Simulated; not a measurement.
Results of a calculation; reference values are marked as such.
Fractional charge and spin in the 6p shell of americium: the spin-up occupation runs from 2 to 3 and the spin-down occupation from 2 to 3; the fullest corner is Am2+, [Hg] 5f(up 3.5, down 3.5) 6p(up 3, down 3). Code: a radial shooting solver on a logarithmic mesh with Libxc functionals. Model: scalar-relativistic Kohn-Sham, r2SCAN, spin-polarised, spherical densities, finite nucleus; meta-GGA in the generalised Kohn-Sham scheme; Fermi nuclear charge, rms radius of each element as measured or else 0.836 A^(1/3) + 0.57 fm. Energy (eV) minus the two flat planes that join the four corners (they meet along the diagonal where the two added fractions sum to one electron); zero is where a piecewise linear energy would lie.

down \ up,2,2.5,3
2,0.000,-1.444,0.000
2.5,-1.444,0.292,-1.358
3,0.000,-1.358,0.000

Corners above the fullest one (they belong to Am3+ and the next ion): (up 3, down 2) 42.505 eV, (up 2, down 3) 42.505 eV, (up 2, down 2) 97.400 eV. With half an added electron in each spin the energy lies 0.292 eV from the planes, and with half an added electron in spin up alone -1.444 eV. The planes are only a guide here: the flat-plane condition holds for ground states with one frontier orbital, while this shell lies below other occupied shells, so the corners above the fullest one are inner-hole states and not the ground states of those ions.

Timing: 6 timed runs behind this took 0.23 to 0.26 s of wall time each (median 0.24 s), on one thread (processor not recorded).
